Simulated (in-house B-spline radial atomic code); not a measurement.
A calculation on Hs68+: its settings, and results tabulated from the run. All numbers are computed (scalar-relativistic (X2C) wB97X, spin-polarised, spherical fractional occupations; Fermi nucleus of rms radius 5.96664 fm) with an all-electron radial atomic-structure program (B-spline basis), not measured.

Command:
```bash
python run_scf.py task.json out
```
Settings (nuclear radius in fm, mass in u):
```
Z                108
configuration    [Kr] 4d4
hamiltonian      x2c
method           wb97x
spin_polarised   True
nucleus          fermi
rms_radius       5.96664
atomic_mass      269.13365
speed_of_light   137.035999084
```

Output (hartree, bohr):
```
 radial grid: 55 intervals, B-splines of order 8, outer radius 1.5138 bohr

 iter        energy (Eh)    residual
    1      -38390.497862    1.84e+01
    2      -38584.586361    2.28e+00
    3      -38588.123437    9.68e-01
    4      -38588.770448    4.12e-01
    5      -38588.910733    6.03e-02
    6      -38588.913976    3.85e-04
    7      -38588.913976    3.83e-06
    8      -38588.913976    6.87e-08

 total energy                    -38588.91398
 kinetic                           54462.7118
 electron-nucleus                 -99076.2488
 Hartree                            6515.4240
 exact exchange                      -80.8423
 exchange-correlation               -409.9588

 orbital      occ     eigenvalue          <r>       <r^2>       <1/r>       r_max
 1s up      1.000     -6524.9210   0.00946829 0.000135091      209.76    0.004654
 1s down    1.000     -6524.9169   0.00946824 0.000135089     209.761    0.004654
 2s up      1.000     -1429.8196    0.0428241  0.00225369     51.9787     0.03654
 2s down    1.000     -1429.5043    0.0428188   0.0022532     51.9891     0.03653
 2p up      3.000     -1152.5650    0.0423828  0.00222933     31.1453     0.03227
 2p down    3.000     -1152.2568    0.0423757  0.00222867     31.1508     0.03226
 3s up      1.000      -489.4756     0.112588   0.0146805     17.8205      0.1056
 3s down    1.000      -489.3205     0.112569   0.0146732     17.8181      0.1056
 3p up      3.000      -413.8938     0.119455   0.0166791     12.3888      0.1114
 3p down    3.000      -413.7211     0.119398   0.0166599     12.3916      0.1114
 3d up      5.000      -359.8302     0.110849   0.0142966     10.7622     0.09231
 3d down    5.000      -359.5276      0.11086   0.0142961     10.7591     0.09239
 4s up      1.000      -229.8169     0.228148   0.0589012     8.02387      0.2258
 4s down    1.000      -229.0025     0.228138   0.0589017     8.02459      0.2257
 4p up      3.000      -202.3438     0.244624   0.0680741     6.12718      0.2433
 4p down    3.000      -201.4980     0.244765   0.0681505     6.12048      0.2433
 4d up      4.000      -180.7867     0.245365   0.0690291     5.45833      0.2414
```

Cost of the run: 0.64 s on 1 thread of Arm Neoverse V1 (shared host).

Caution: exact exchange at fractional occupations of open shells leaves self-interaction of up to several eV.

One-electron X2C: radii and densities carry no picture-change correction, so inner-shell <1/r> comes out high (for 1s by about 2 % at Z = 33, 5 % at 54, 10 % at 75, 30 % at 118) and <r> low.
